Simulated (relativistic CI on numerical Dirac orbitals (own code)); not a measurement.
**Energy levels of Md17+**

Computed by Dirac-Coulomb-Breit CI, KLI orbitals optimised for each configuration, QED by a radiative potential, unscaled Slater integrals (own radial code, finite nucleus).

Configuration list (outside the closed core [Xe] 4f14 5d10): 5f4 6s2, 5f3 6s2 6p, 5f6, 5f4 6s 6p, 5f2 6s2 6p 7s, 5f3 6s2 7s, 5f2 6s2 6p2, 5f 6s2 6p3, 5f2 6s 6p3, 5f 6s2 6p2 7s. Double excitations out of closed p, d and f shells are left out; levels of such configurations are missing from the list, as are those of other unlisted configurations, and high levels can miss mixing partners.

The lowest level is 5f4 6s2 5I_4, with 61 % of that term; Hund's rules for 5f4 6s2 give 5I with J = 4, in agreement.

| No. | Configuration | Term | J | E (eV) | % | Landé g | Lifetime (s) |
| --- | --- | --- | --- | --- | --- | --- | --- |
| 1 | 5f4 6s2 | 5I | 4 | 0.0000 | 61 | 0.700 |  |
| 2 | 5f3 6s2 6p | 5K | 5 | 0.7830 | 50 | 0.773 |  |
| 3 | 5f4 6s2 | 3F | 2 | 1.1172 | 25 | 0.797 |  |
| 4 | 5f4 6s2 | 5I | 5 | 2.0532 | 82 | 0.924 | 4.75e-03 |
| 5 | 5f3 6s2 6p | 3H | 4 | 2.7849 | 37 | 0.798 |  |
| 6 | 5f4 6s2 | 5I | 6 | 3.3777 | 69 | 1.027 | 1.53e-02 |
| 7 | 5f4 6s2 | 5F | 1 | 3.4548 | 62 | 0.207 | 8.39e-03 |
| 8 | 5f4 6s2 | 3G | 4 | 3.4970 | 21 | 0.961 | 4.72e-03 |
| 9 | 5f4 6s2 | 5F | 2 | 3.7021 | 25 | 0.807 | 1.40e-02 |
| 10 | 5f3 6s2 6p | 5K | 6 | 3.8931 | 52 | 0.949 | 1.91e-03 |
| 11 | 5f4 6s2 | 5F | 3 | 3.8947 | 45 | 1.139 | 4.53e-03 |
| 12 | 5f4 6s2 | 5G | 3 | 4.0816 | 36 | 0.904 | 4.88e-03 |
| 13 | 5f4 6s2 | 5I | 7 | 4.1680 | 40 | 1.062 | 1.13e-01 |
| 14 | 5f3 6s2 6p | 3H | 5 | 4.3951 | 18 | 1.018 | 6.83e-03 |
| 15 | 5f4 6s2 | 3K | 8 | 4.6058 | 29 | 1.056 | 1.48e+00 |
| 16 | 5f4 6s2 | 5S | 2 | 4.9192 | 26 | 1.311 | 5.80e-03 |
| 17 | 5f3 6s2 6p | 3D | 1 | 4.9203 | 36 | 0.854 |  |
| 18 | 5f4 6s2 | 5G | 2 | 5.0996 | 22 | 0.980 | 4.32e-02 |
| 19 | 5f3 6s2 6p | 5H | 3 | 5.2570 | 40 | 0.745 |  |
| 20 | 5f4 6s2 | 3G | 5 | 5.3209 | 19 | 1.092 | 8.06e-03 |
| 21 | 5f4 6s2 | 5F | 4 | 5.5419 | 31 | 1.174 | 1.25e-02 |
| 22 | 5f4 6s2 | 3K | 6 | 5.6148 | 58 | 0.935 | 2.21e-03 |
| 23 | 5f3 6s2 6p | 3H | 4 | 5.7927 | 26 | 1.042 | 8.14e-03 |
| 24 | 5f4 6s2 | 3P | 0 | 5.8737 | 45 |  | 4.53e-01 |
| 25 | 5f3 6s2 6p | 5K | 7 | 5.8926 | 26 | 1.025 | 7.37e-03 |
| 26 | 5f3 6s2 6p | 5F | 2 | 6.0938 | 18 | 1.016 | 1.53e-02 |
| 27 | 5f3 6s2 6p | 5P | 1 | 6.1126 | 30 | 1.453 | 1.78e-02 |
| 28 | 5f3 6s2 6p | 3H | 5 | 6.2017 | 21 | 1.007 | 1.93e-03 |
| 29 | 5f4 6s2 | 5I | 7 | 6.2131 | 43 | 1.026 | 3.41e-03 |
| 30 | 5f3 6s2 6p | 3G | 3 | 6.4289 | 15 | 1.035 | 1.55e-02 |
| 31 | 5f3 6s2 6p | 5G | 2 | 6.4932 | 29 | 0.662 | 9.40e-03 |
| 32 | 5f4 6s2 | 5I | 8 | 6.5043 | 42 | 1.085 | 6.09e-03 |
| 33 | 5f4 6s2 | 3H | 4 | 6.5737 | 22 | 1.002 | 2.02e-03 |
| 34 | 5f3 6s2 6p | 5H | 6 | 6.8165 | 26 | 1.109 | 6.34e-03 |
| 35 | 5f4 6s2 | 5G | 4 | 6.9160 | 37 | 1.096 | 4.14e-03 |
| 36 | 5f4 6s2 | 5G | 3 | 7.1443 | 19 | 1.065 | 1.35e-02 |
| 37 | 5f4 6s2 | 5F | 2 | 7.1503 | 36 | 0.939 | 1.98e-03 |
| 38 | 5f2 6s2 6p2 | 3H | 4 | 7.1927 | 16 | 0.979 | 7.88e-03 |
| 39 | 5f4 6s2 | 5F | 5 | 7.1972 | 24 | 1.194 | 4.21e-03 |
| 40 | 5f4 6s2 | 3G | 3 | 7.4022 | 37 | 0.962 | 2.00e-03 |
| 41 | 5f3 6s2 6p | 3K | 8 | 7.4025 | 25 | 1.062 | 1.81e-02 |
| 42 | 5f4 6s2 | 3I | 5 | 7.4383 | 33 | 1.024 | 2.89e-03 |
| 43 | 5f4 6s2 | 3D | 2 | 7.4664 | 19 | 1.180 | 4.04e-03 |
| 44 | 5f4 6s2 | 3P | 1 | 7.5743 | 52 | 1.053 | 3.64e-03 |
| 45 | 5f3 6s2 6p | 3P | 2 | 7.6494 | 18 | 1.196 | 3.40e-03 |

Energies count from the lowest computed level; lifetimes are radiative, by E1, M1, E2, M2, E3 decay to levels of this space only; some are left blank where a channel outside the calculation adds to the decay or the decay crosses a small, uncertain gap.

The mean weight of the leading LS term, summed over parents, in these 45 levels is 34 %, and that of the leading jj configuration (from the same eigenvectors) 63 %, so jj coupling describes them better and the LS labels are nominal.

At this charge transitions that keep the count of f electrons are usually good to a few per cent. Terms inside the open d or f shell come out 10 to 20 % too wide with unscaled integrals. Levels that differ in their count of f electrons can be misplaced by several ten thousand cm⁻¹, since the correlation energy of f electrons is missing or only estimated; rates across such gaps can be off by orders of magnitude.

LS names give the leading component of a level, which can be under half, so a name can repeat, a term be missing and a line seem to break the LS rules.

Time and hardware: the run behind this took 2.4 s on one thread of Intel Xeon Platinum 8375C (Ice Lake). The host was shared, so the time is rough.
